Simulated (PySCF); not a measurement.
Dipole moment and polarisability of `[H]/N=C\[SiH2]c1ccncc1`

Species: C6H8N2Si.
Atom-mapped SMILES: `[H]/[N:1]=[CH:2]\[SiH2:3][c:4]1[cH:5][cH:6][n:7][cH:8][cH:9]1` (hydrogens: H10 on N1; H11 on C2; H12, H13 on Si3; H14 on C5; H15 on C6; H16 on C8; H17 on C9)

Geometry (GFN2-xTB, Å), atoms numbered from 1 in this order:
```xyz
17
C6H8N2Si angstrom
N      3.551    0.566    0.458
C      2.580    0.345   -0.312
Si     1.292   -1.059   -0.239
C     -0.373   -0.278    0.202
C     -0.502    1.061    0.564
C     -1.756    1.562    0.877
N     -2.857    0.831    0.857
C     -2.744   -0.443    0.518
C     -1.540   -1.038    0.184
H      3.659   -0.104    1.220
H      2.485    1.069   -1.122
H      1.679   -2.019    0.802
H      1.215   -1.693   -1.557
H      0.364    1.706    0.602
H     -1.889    2.598    1.158
H     -3.668   -1.008    0.514
H     -1.505   -2.083   -0.086
```

Level: CAM-B3LYP/def2-SVPD (PySCF), static field, nuclei fixed, core orbitals frozen in the response. The polarisability tensor in these axes (au):

```
x   134.00   1.30  -2.21
y     1.30 107.47   8.62
z    -2.21   8.62  77.54
```

Q: What are the eigenvalues, a third of the trace, and Δα (Δα² = ½Σ(αi − αj)² over the three pairs)?

A: Principal values 75.13, 109.75 and 134.13 au; mean 106.34 au = 15.76 Å³ = 17.53 × 10⁻⁴⁰ C²·m²/J; Δα = 51.35 au (48 % of the mean).

Q: What is the dipole moment, and where does it point?

A: (0.20, -1.99, -0.53) D, 2.07 D in size, pointing from the negative to the positive side. Measured along this direction, the outermost atoms are H15 at the negative end and H13 at the positive end.

Q: Estimate the molar refractivity from the static electronic polarisability.

A: Lorentz–Lorenz: R = (4π/3)N_A α = 2.5225 cm³/(mol·Å³) × 15.76 Å³ = 39.7 cm³/mol, in the limit of long wavelengths.

Q: Along which axes do the principal values lie, and how far do the nuclei extend along each?

A: Largest value along (1.00, 0.04, -0.03), where the nuclei span 7.33 Å; middle along (-0.03, 0.97, 0.26), 4.94 Å; least along (0.04, -0.26, 0.97), 2.62 Å. The response follows the extents in order.

Q: Find the Langevin capture rate constant for NO+ (29.998 u) meeting this molecule (136.046 u), k = 2.342 × 10⁻⁹ cm³/s × √(α in Å³ / reduced mass in u).

A: The reduced mass is 24.58 u, so k = 1.88 × 10⁻⁹ cm³/s. The formula leaves out the permanent dipole, which adds to the capture rate.

Q: What are the principal values of the traceless quadrupole moment, Θ = ½Σq(3rr − r²1), about the centre of nuclear charge?

A: -16.48, 6.13, 10.35 D·Å. The values depend on the origin, since the dipole doesn't vanish. The electronic extent ⟨r²⟩ about the same centre is 1673 bohr², a root-mean-square distance of 2.55 Å for the 72 electrons.

Q: What would n − 1 = 2πNα be for an ideal gas of these molecules at 273.15 K and 1 atm, electronic part alone?

A: N = p/kT = 2.6868 × 10¹⁹ cm⁻³, so n − 1 = 2π × N × 15.76 × 10⁻²⁴ cm³ = 2660 × 10⁻⁶ at long wavelengths, for an ideal gas.

Isolated species at its GFN2-xTB geometry (one conformer only).

Cost: the TDDFT CAM-B3LYP/def2-SVPD run behind this (17 atoms in its input) took 75 s of wall time on one thread of Arm Neoverse V1, with a peak memory of 1.2 GiB. The host was shared, so the time is rough.
